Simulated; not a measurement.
Program: an electronic-structure code. Geometries: PBE0-D4/def2-TZVP. ΔE: electronic, gas phase. CCSD(T)/CBS is the MP2 limit (def2-TZVPP, def2-QZVPP) plus CCSD(T) − MP2 in def2-TZVPP, frozen cores. DFT in def2-TZVPP. One conformer a species, not always the lowest.

Reaction (redistribution): `[BH2][AlH][BH]O` + `CB(C)F` → `[CH3][AlH][BH]O` + `BB(C)F`

```json
{"level": "PBE-D4", "ΔE (kcal/mol)": "4.7", "difference from CCSD(T)/CBS": "1.1"}
{"level": "r2SCAN-D4", "ΔE (kcal/mol)": "4.4", "difference from CCSD(T)/CBS": "0.8"}
{"level": "PBE0-D4", "ΔE (kcal/mol)": "4.7", "difference from CCSD(T)/CBS": "1.1"}
{"level": "r2SCAN0-D4", "ΔE (kcal/mol)": "4.5", "difference from CCSD(T)/CBS": "0.9"}
{"level": "ωB97X-V", "ΔE (kcal/mol)": "3.6", "difference from CCSD(T)/CBS": "0.0"}
{"level": "B2PLYP", "ΔE (kcal/mol)": "3.4", "difference from CCSD(T)/CBS": "-0.2"}
{"level": "PBE-QIDH", "ΔE (kcal/mol)": "4.2", "difference from CCSD(T)/CBS": "0.6"}
{"level": "revPBE", "ΔE (kcal/mol)": "4.6", "difference from CCSD(T)/CBS": "1.0"}
{"level": "BLYP", "ΔE (kcal/mol)": "3.7", "difference from CCSD(T)/CBS": "0.1"}
{"level": "r2SCAN", "ΔE (kcal/mol)": "4.4", "difference from CCSD(T)/CBS": "0.8"}
{"level": "PBE0", "ΔE (kcal/mol)": "4.8", "difference from CCSD(T)/CBS": "1.2"}
{"level": "r2SCAN0", "ΔE (kcal/mol)": "4.5", "difference from CCSD(T)/CBS": "0.9"}
{"level": "CAM-B3LYP", "ΔE (kcal/mol)": "3.5", "difference from CCSD(T)/CBS": "-0.1"}
{"level": "RPA@PBE/def2-TZVPP", "ΔE (kcal/mol)": "3.4", "difference from CCSD(T)/CBS": "-0.2"}
{"level": "MP2/def2-QZVPP", "ΔE (kcal/mol)": "2.7", "difference from CCSD(T)/CBS": "-0.9"}
{"level": "SCS-MP2/def2-QZVPP", "ΔE (kcal/mol)": "2.8", "difference from CCSD(T)/CBS": "-0.8"}
{"level": "CCSD(T)/CBS", "ΔE (kcal/mol)": "3.6", "difference from CCSD(T)/CBS": "0"}
```

Largest T1 diagnostic among the species: 0.014.

Leaving LDA and LC-ωPBE aside and taking each functional with its dispersion term where it has one, the values, not all of them listed here, spread over 1.3 kcal/mol, from CAM-B3LYP-D4 to HSE06-D4. LDA lies +0.9 kcal/mol from PBE without D4. At CCSD(T), def2-SVP lies +2.5 kcal/mol from the extrapolated value and def2-TZVPP +0.4 kcal/mol.

CCSD(T)/CBS has its own doubt, a few kJ/mol and more with outer-core shells, so smaller differences from it don't rank the levels.

Wall-clock times of runs on species here (9 to 10 atoms): PBE0-D4/def2-TZVPP single point (4 runs), 1.4 to 3.3 s each; PBE-D4/def2-TZVPP single point (4 runs), 1.2 to 3.4 s each; r2SCAN-D4/def2-TZVPP single point (4 runs), 2.6 to 6 s each; r2SCAN0-D4/def2-TZVPP single point (4 runs), 2.5 to 12 s each; PBE0-D4/def2-TZVP relaxation (4 runs), 20 s to 4.4 min each; PBE0-D4/def2-TZVP vibrational analysis (4 runs), 57 s to 2.4 min each. They ran on 2 to 4 threads of various AMD EPYC, Arm Neoverse and Intel Xeon processors. The hosts were shared with other jobs. The program was a development build.
